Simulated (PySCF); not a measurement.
## Au(CNMe)Cl: computed shieldings and shifts

Au(CNMe)Cl, C2H3AuClN, point group C3v.

Geometry:
| atom | x (Å) | y (Å) | z (Å) |
| --- | --- | --- | --- |
| Au1 | -0.011 | 0.009 | -2.729 |
| C2 | -0.007 | 0.001 | -0.806 |
| N3 | 0.003 | -0.005 | 0.358 |
| C4 | 0.006 | -0.005 | 1.764 |
| H5 | 0.291 | 0.989 | 2.137 |
| H6 | 0.726 | -0.749 | 2.135 |
| H7 | -0.996 | -0.257 | 2.140 |
| Cl8 | -0.012 | 0.018 | -4.998 |

GIAO calculations in PySCF 2.14 on the PBE0-D3(BJ)/def2-SVP structure: isolated species, scalar relativity only through the core potential, equivalent atoms averaged; basis pcSseg-1 (def2-TZVP on Au).

Problem. Give the isotropic shieldings (ppm) with KT2, PBE0.

Solution. 
```tsv
atoms	environment	KT2	PBE0
Cl8	chlorine bonded to Au	962	1018
N3	nitrogen bonded to 2 C	125.7	111.8
C2	carbon bonded to Au, N	61.5	44.9
C4	carbon bonded to N, 3 H	156.3	158.3
H5/H6/H7	hydrogen on a carbon bonded to N	27.82	27.96
HOMO–LUMO gap (eV)	–	4.14	6.10
```

Problem. And the chemical shifts, against references computed in the same way?

Solution. 
```tsv
atoms	nucleus, reference	KT2	PBE0
Cl8	$^{35}$Cl, HCl	-19	-74
N3	$^{15}$N, NH3	138.6	153.9
C2	$^{13}$C, TMS	121.7	139.5
C4	$^{13}$C, TMS	27.0	26.1
H5/H6/H7	$^{1}$H, TMS	3.36	3.31
```

Problem. Which part of the shielding of Cl8 depends on the functional?

Solution. Diamagnetic: KT2 1150, PBE0 1148 ppm; paramagnetic: KT2 -188, PBE0 -130 ppm. The diamagnetic part, set mainly by inner electrons, hardly moves; the paramagnetic part goes with low-lying magnetically allowed excitations and carries the spread.

Au is described by an effective core potential, so it has no shielding of its own here; spin–orbit effects on the atoms bonded to it, which can be large, are absent, and the values of these neighbours are rough. Experimental scales use liquid or dissolved standards, which lie at an offset from isolated NH3 (liquid NH3: subtract about 20 ppm).

Wall time of the runs with 8 atoms in the input: PBE0/pcSseg-1 Au:def2-TZVP NMR shielding, 9.9 s; KT2/pcSseg-1 Au:def2-TZVP NMR shielding, 15 s. They ran on one thread (processor not recorded). The times give a sense of scale, and aren't a controlled comparison.
